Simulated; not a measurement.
All-electron atom: Gd4+ in [Xe] 4f6 (the NIST ground configuration).

All-electron calculation, Dirac Kohn-Sham, PBE, spin-unpolarised, spherical densities, finite nucleus; open shells are shared between the two j in proportion to 2j + 1; Fermi nuclear charge, rms radius 5.1569 fm. Program: a radial shooting solver on a logarithmic mesh with Libxc functionals.

Energy parts (hartree):
total: -11276.2161
kinetic: 12295.1695
electron-nucleus: -27598.4777
Hartree: 4275.3846
exchange-correlation: -248.2925

Orbitals (lengths in bohr, moments of r in powers of bohr; <r^-3> diverges for s and p1/2):
orbital	occ.	eigenvalue (hartree)	<r^-3>
1s1/2	2	-1840.712	-
2s1/2	2	-305.2190	-
2p1/2	2	-289.9198	-
2p3/2	4	-264.3507	9902
3s1/2	2	-69.02988	-
3p1/2	2	-62.39633	-
3p3/2	4	-57.15171	2099
3d3/2	4	-45.69072	352.5
3d5/2	6	-44.54842	313.4
4s1/2	2	-15.26999	-
4p1/2	2	-12.68365	-
4p3/2	4	-11.50968	471.1
4d3/2	4	-7.24366	67.53
4d5/2	6	-7.03017	59.24
4f5/2	2.57143	-1.98451	8.951
4f7/2	3.42857	-1.95421	8.658
5s1/2	2	-3.34450	-
5p1/2	2	-2.59537	-
5p3/2	4	-2.41257	73.07

The highest occupied level is 4f7/2 at -53.177 eV. The density falls to 0.001 e/bohr^3 at r = 3.10 bohr. Summed over all electrons, <r^2> = 32.02 bohr^2, which gives a Langevin (diamagnetic) susceptibility term of -25.4 x 10^-6 cm^3/mol.

Cost: the calculation behind this took 0.19 s of wall time on one thread (processor not recorded).
